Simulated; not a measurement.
The structure below was handed to an optimiser as a first guess. CH12Si4 (intended: SMILES C[Si]([SiH3])([SiH3])[SiH3]), all coordinates scaled by 1.20.

```xyz
17

C     -0.2239    -0.3302     2.3376
Si    -0.0125    -0.0185     0.1308
Si    -0.0172     2.6028    -0.4106
Si    -2.0554    -1.1898    -1.1415
Si     2.2895    -1.0932    -0.7118
H     -1.3695     0.2054     2.7530
H     -0.2211    -1.6346     2.6030
H      0.7936     0.2535     2.9669
H      0.1498     2.8360    -2.1514
H     -1.5377     3.3078     0.1405
H      1.3334     3.3715     0.4245
H     -3.5711    -0.4758    -0.5887
H     -2.0468    -2.9181    -0.7877
H     -1.8783    -0.9377    -2.8786
H      2.2878    -2.8218    -0.3590
H      3.6346    -0.3157     0.1240
H      2.4450    -0.8416    -2.4510
```
Charge 0, spin multiplicity 1.

### Question
Does this structure survive relaxation with PBE0/def2-TZVP, restricted, and what comes out?

### Answer
After 11 energy evaluations the energy has fallen by 186.3 kcal/mol and the intended bonds are there. Against the start: Newly counted as bonds: C1–H6 (1.33 → 1.09 Å), C1–H7 (1.33 → 1.09 Å), C1–H8 (1.33 → 1.09 Å), Si2–Si3 (2.68 → 2.34 Å), Si2–Si4 (2.68 → 2.34 Å), Si2–Si5 (2.68 → 2.34 Å), and all the Si–H bonds (1.76 → 1.49 Å). The end point (C3v): minimum.

Final geometry:
Distances (Å): C1–Si2 1.892, C1–H6 1.092, C1–H7 1.092, C1–H8 1.092, Si2–Si3 2.344, Si2–Si4 2.344, Si2–Si5 2.344, Si3–H9 1.488, Si3–H10 1.490, Si3–H11 1.490, Si4–H12 1.490, Si4–H13 1.490, Si4–H14 1.488, Si5–H15 1.490, Si5–H16 1.490, Si5–H17 1.488; angles (°): Si2–C1–H6 110.7, Si2–C1–H7 110.7, Si2–C1–H8 110.7, H6–C1–H7 108.2, H6–C1–H8 108.2, H7–C1–H8 108.2, C1–Si2–Si3 110.8, C1–Si2–Si4 110.8, C1–Si2–Si5 110.8, Si3–Si2–Si4 108.1, Si3–Si2–Si5 108.1, Si4–Si2–Si5 108.1, Si2–Si3–H9 110.4, Si2–Si3–H10 110.8, Si2–Si3–H11 110.8, H9–Si3–H10 108.4, H9–Si3–H11 108.4, H10–Si3–H11 108.0, Si2–Si4–H12 110.8, Si2–Si4–H13 110.8, Si2–Si4–H14 110.4, H12–Si4–H13 108.0, H12–Si4–H14 108.4, H13–Si4–H14 108.4, Si2–Si5–H15 110.8, Si2–Si5–H16 110.8, Si2–Si5–H17 110.4, H15–Si5–H16 108.0, H15–Si5–H17 108.4, H16–Si5–H17 108.4.

Bonds are judged by distance (1.2 times the sum of covalent radii, 1.32 for bridging hydrogen, 1.5 where pieces are held stiffly; atoms across a flat four-ring of two O, N, S or halogen bridges, and doubly bridged s-block atoms, are not joined).
